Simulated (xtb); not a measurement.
xtb input (GFN2-xTB):

```bash
xtb mol.xyz --gfn 2 --sp --chrg 0 --uhf 1
```
mol.xyz:
```
2

Mg    -0.00000000    -0.00000000    -0.13407931
H      0.00000000     0.00000000     1.60895168
```

End of the output:

```
         :::::::::::::::::::::::::::::::::::::::::::::::::::::
         ::                     SUMMARY                     ::
         :::::::::::::::::::::::::::::::::::::::::::::::::::::
         :: total energy              -0.985779575245 Eh    ::
         :: gradient norm              0.010455228552 Eh/a0 ::
         :: HOMO-LUMO gap              5.335828157975 eV    ::
         ::.................................................::
         :: SCC energy                -0.986987681337 Eh    ::
         :: -> isotropic ES            0.019132810955 Eh    ::
         :: -> anisotropic ES          0.007555033197 Eh    ::
         :: -> anisotropic XC         -0.001147759280 Eh    ::
         :: -> dispersion             -0.000728596229 Eh    ::
         :: repulsion energy           0.001208106092 Eh    ::
         :: add. restraining           0.000000000000 Eh    ::
         :: total charge               0.000000000000 e     ::
         :::::::::::::::::::::::::::::::::::::::::::::::::::::

           -------------------------------------------------
          |                Property Printout                |
           -------------------------------------------------

    * Orbital Energies and Occupations

         #    Occupation            Energy/Eh            Energy/eV
      -------------------------------------------------------------
         1        2.0000           -0.3737437             -10.1701
         2        1.0000           -0.2640625              -7.1855 (HOMO)
         3                         -0.0679744              -1.8497 (LUMO)
         4                         -0.0679744              -1.8497
         5                         -0.0348365              -0.9479
         6                         -0.0194201              -0.5284
         7                         -0.0194201              -0.5284
         8                         -0.0161809              -0.4403
         9                         -0.0161809              -0.4403
        10                          0.5595487              15.2261
      -------------------------------------------------------------
                  HL-Gap            0.1960881 Eh            5.3358 eV
             Fermi-level           -0.2424608 Eh           -6.5977 eV

     #   Z          covCN         q      C6AA      α(0)
     1  12 Mg       0.823     0.319   351.445    56.900
     2   1 H        0.823    -0.319    26.430     8.067

 Mol. C6AA /au·bohr⁶  :        535.768288
 Mol. C8AA /au·bohr⁸  :      36979.408213
 Mol. α(0) /au        :         64.966339

Wiberg/Mayer (AO) data.
largest (>0.10) Wiberg bond orders for each atom

 ---------------------------------------------------------------------------
Note: The following floating-point exceptions are signalling: IEEE_UNDERFLOW_FLAG IEEE_DENORMAL
normal termination of xtb
     #   Z sym  total        # sym  WBO       # sym  WBO       # sym  WBO
 ---------------------------------------------------------------------------
     1  12 Mg   0.863 --     2 H    0.863
     2   1 H    0.863 --     1 Mg   0.863
 ---------------------------------------------------------------------------

Topologies differ in total number of bonds
Writing topology from bond orders to xtbtopo.mol

molecular dipole:
                 x           y           z       tot (Debye)
 q only:        0.000       0.000      -1.050
   full:       -0.000       0.000      -1.545       3.926
molecular quadrupole (traceless):
                xx          xy          yy          xz          yz          zz
 q only:        1.463       0.000       1.463       0.000       0.000      -2.925
  q+dip:        1.151       0.000       1.151       0.000       0.000      -2.303
   full:        2.938      -0.000       2.938       0.000      -0.000      -5.876

           -------------------------------------------------
          | TOTAL ENERGY               -0.985779575245 Eh   |
          | GRADIENT NORM               0.010455228552 Eh/α |
          | HOMO-LUMO GAP               5.335828157975 eV   |
           -------------------------------------------------

------------------------------------------------------------------------
------------------------------------------------------------------------
 total:
 SCF:
```
